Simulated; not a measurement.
All-electron atom: Pa- in [Rn] 5f2 6d2 7s2. Calculated with a radial shooting solver on a logarithmic mesh with Libxc functionals: scalar-relativistic Kohn-Sham, LDA (Slater exchange, Perdew-Wang correlation), spin-polarised, spherical densities, point nucleus; open shells are filled with parallel spins first (spin-orbit coupling, left out, can overturn this in heavy ions); hard spherical wall at 10 bohr. Some entries of the table are withheld. Estimate them.

orbital,occ.,eigenvalue (Ry),<1/r> (bohr^-1),r(max) (bohr)
1s down,1,-8302.711,120.6,0.008280
1s up,1,-8302.711,120.6,0.008280
2s up,1,-1545.599,28.39,0.04911
2s down,1,-1545.597,28.39,0.04911
2p up,3,-1288.459,23.81,0.04185
2p down,3,-1288.458,23.81,0.04185
3s up,1,-388.3490,10.47,0.1389
3s down,1,-388.3381,10.47,0.1389
3p up,3,-316.8128,9.177,0.1415
3p down,3,-316.8016,9.178,0.1415
3d up,5,-253.8077,8.529,0.1155
3d down,5,-253.7983,8.529,0.1155
4s up,1,-97.80125,4.564,0.3096
4s down,1,-97.79223,4.564,0.3096
4p up,3,-74.43090,4.021,0.3306
4p down,3,-74.42254,4.021,0.3306
4d up,5,-50.60841,3.632,0.3338
4d down,5,-50.59925,3.632,0.3338
4f up,7,-25.20962,3.287,0.2904
4f down,7,-25.19713,3.287,0.2904
5s up,1,-21.22243,2.049,0.6456
5s down,1,-21.18153,2.051,0.6454
5p up,3,-14.03476,1.767,0.7178
5p down,3,-13.98226,1.769,0.7174
5d up,5,-6.41594,1.457,0.8159
5d down,5,-6.34959,1.460,0.8149
6s up,1,-2.95050,0.8733,1.380
6s down,1,-2.86089,0.8738,1.379
6p up,3,-1.23584,0.6911,1.652
6p down,3,-1.14559,0.6909,1.651
7s up,1,0.03252,0.2858,3.684
7s down,1,0.08518,0.2724,3.831
6d up,2,0.19181,0.3574,2.574
5f up,2,(1),(2),1.116
7p up,0,0.23477,0.2129,5.363
6d down,0,0.25617,0.3309,2.647
7p down,0,0.26622,0.2049,5.614
5f down,0,(3),(4),1.112
7d up,0,0.50176,(5),7.101
7d down,0,0.53490,(6),7.224
6f up,0,0.55637,0.1900,6.839
6f down,0,0.57652,0.1949,6.929

Answer. 
(1) 5f up eigenvalue (Ry): 0.23428
(2) 5f up <1/r> (bohr^-1): 0.8361
(3) 5f down eigenvalue (Ry): 0.31879
(4) 5f down <1/r> (bohr^-1): 0.8286
(5) 7d up <1/r> (bohr^-1): 0.2394
(6) 7d down <1/r> (bohr^-1): 0.2557

Timing: the run behind this needed 0.4 s of wall time on one thread (processor not recorded).
